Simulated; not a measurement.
Reactions of Cl$_{3}$H$_{2}$NSn (`[NH2][Sn]([Cl])([Cl])[Cl]`).

Program: an electronic-structure code. Geometries: PBE0-D4/def2-TZVP. ΔE: electronic, gas phase. CBS: MP2 limit from def2 TZ/QZ plus the TZ coupled-cluster correction, frozen cores. This one scheme is used for every species. DFT in def2-TZVPP. def2 core potentials past Kr. For Ge, I, Sn outer-core shells are correlated without core-valence functions, which leaves a few kJ/mol of doubt a bond. Scalar relativity is left out up to krypton. One conformer a species, not always the lowest.

```csv
reaction,ωB97X-V (eV)
`[NH2][Sn]([Cl])([Cl])[Cl]` + NH₃ → `[NH2][Sn]([NH2])([Cl])[Cl]` + HCl,0.78
`[NH2][Sn]([Cl])([Cl])[Cl]` + H–F → `[NH2][Sn]([F])([Cl])[Cl]` + HCl,0.29
`[NH2][Sn]([Cl])([Cl])[Cl]` + HI → `[Cl][Sn]([Cl])([Cl])[I]` + NH₃,-0.98
`[NH2][Sn]([Cl])([Cl])[Cl]` + `O[Si@@H](F)N[Si@@H](O)F` → `[NH2][Sn]([F])([Cl])[Cl]` + `O[Si@H](F)N[Si@H](O)Cl`,0.79
`[NH2][Sn]([Cl])([Cl])[Cl]` + H₂ → `[Cl][SnH]([Cl])[Cl]` + NH₃,-0.19
`[NH2][Sn]([Cl])([Cl])[Cl]` + `[F][Al]([SiH3])[SH]` → `[SiH3][Sn]([Cl])([Cl])[Cl]` + `[NH2][Al]([F])[SH]`,-1.23
`[NH2][Sn]([Cl])([Cl])[Cl]` + acetylene → `C#[C][Sn]([Cl])([Cl])[Cl]` + NH₃,-0.04
`[NH2][Sn]([Cl])([Cl])[Cl]` → Cl₂ + `[NH2][Sn][Cl]`,3.25
`[NH2][Sn]([Cl])([Cl])[Cl]` + `NC1CO1` → `[NH2][Sn]([NH2])([Cl])[Cl]` + `ClC1CO1`,0.94
`[NH2][Sn]([Cl])([Cl])[Cl]` + `C#CC[CH2][GeH3]` → `C#[C][Sn]([Cl])([Cl])[Cl]` + `NC[CH2][GeH3]`,0.52
```

(1) Give the CCSD(T)/CBS values in the same order. (An estimate is asked.)

Largest T1 diagnostic: 0.016, for `[NH2][Sn][Cl]`.

Answers

(1) The calculation gave: 0.77, 0.38, -1.07, 0.85, -0.14, -1.25, -0.07, 3.21, 0.91, 0.50 eV.

Wall times of runs on species here (2 to 13 atoms): PBE0-D4/def2-TZVPP single point (23 runs), 0.05 to 14 s each on 2 to 4 threads, plus one NVIDIA H100 GPU for 3 of the runs; PBE0-D4/def2-TZVP vibrational analysis (19 runs), 0.15 s to 8.9 min each on 2 to 4 threads. They ran on various AMD EPYC, Arm Neoverse and Intel Xeon processors (where recorded). Some hosts and some GPUs were shared, and the program was a development build.
